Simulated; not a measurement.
An input meant for ZrHF3 (charge 0, singlet).

```yaml
crystal:
  periodic: [false, false, false]
  atoms:
    - {symbol: Zr, position_ang: [-0.000455, 0.000896, -0.087815]}
    - {symbol: H, position_ang: [0.022796, -0.038356, 3.971898]}
    - {symbol: F, position_ang: [3.970274, 0.022358, -1.317596]}
    - {symbol: F, position_ang: [-2.004652, 3.452235, -1.250116]}
    - {symbol: F, position_ang: [-1.987963, -3.437132, -1.316349]}
basis:
  gaussian: {orbitals: STO-3G}
hamiltonian: {xc: {name: CAM-B3LYP}, dispersion: d4}
scf: {lower_state_search: full}
output: {forces: true}
```

```sh
$ dft run in.yaml --threads 2 --pin off --events-out ev --progress --plain --max-ram 4352MiB
```

It prints (some lines left out):

```
Functional definition: CAM-B3LYP
519 factors; integrals over basis functions are off by at most 7.1e-5 eV
150 factors; integrals over basis functions are off by at most 2.0e-6 eV
mean field evaluation 1: about -103352.2420 eV, gradient 3.0e1 eV
mean field evaluation 2: about -103352.2446 eV, gradient 3.0e1 eV
mean field evaluation 4: about -103323.3763 eV, gradient 9.1e1 eV
mean field evaluation 8: about -103388.9167 eV, gradient 4.6e0 eV
mean field evaluation 16: about -103390.0411 eV, gradient 2.2e0 eV
mean field evaluation 32: about -103390.0970 eV, gradient 3.7e-3 eV
mean field evaluation 64: about -103390.0928 eV, gradient 1.1e-1 eV
mean field evaluation 96: about -103390.0828 eV, gradient 8.7e-2 eV
mean field evaluation 128: about -103350.4329 eV, gradient 2.2e1 eV
mean field evaluation 160: about -103390.0797 eV, gradient 1.3e0 eV
mean field evaluation 192: about -103337.0501 eV, gradient 3.6e1 eV
mean field -103390.09701531 eV, -3799.5159849880 hartree, gradient 4.0e-9 eV, S^2 0.000000; 9 other end points of the search recorded, 0 dependent functions left out
reference -103390.09712178 eV, -3799.5159889004 hartree; 34, 34 occupied and 9, 9 virtual orbitals, 519 factors
Total energy: -103390.14889493 eV, -3799.5178915287 hartree
Atom 0 at    -0.000455     0.000896    -0.087815 Å, force     0.149738    -0.003960     0.438856 eV/Å
Atom 1 at     0.022796    -0.038356     3.971898 Å, force    -0.000579     0.009001    -0.937048 eV/Å
Atom 2 at     3.970274     0.022358    -1.317596 Å, force    -0.627434    -0.003478     0.203403 eV/Å
Atom 3 at    -2.004652     3.452235    -1.250116 Å, force     0.240207    -0.455612     0.142960 eV/Å
Atom 4 at    -1.987963    -3.437132    -1.316349 Å, force     0.238068     0.454049     0.151828 eV/Å
Dipole moment:    -0.009939    -0.000933     0.097427 e Å
```

In this input the geometry is stretched to more than twice its size. The run converged. The result belongs to that input, not to the species as meant.

Timing: the run behind this (5 atoms in its input) took 24 s of wall time on 2 threads of Intel Xeon Platinum 8259CL. The host was shared, and the program was a development build.
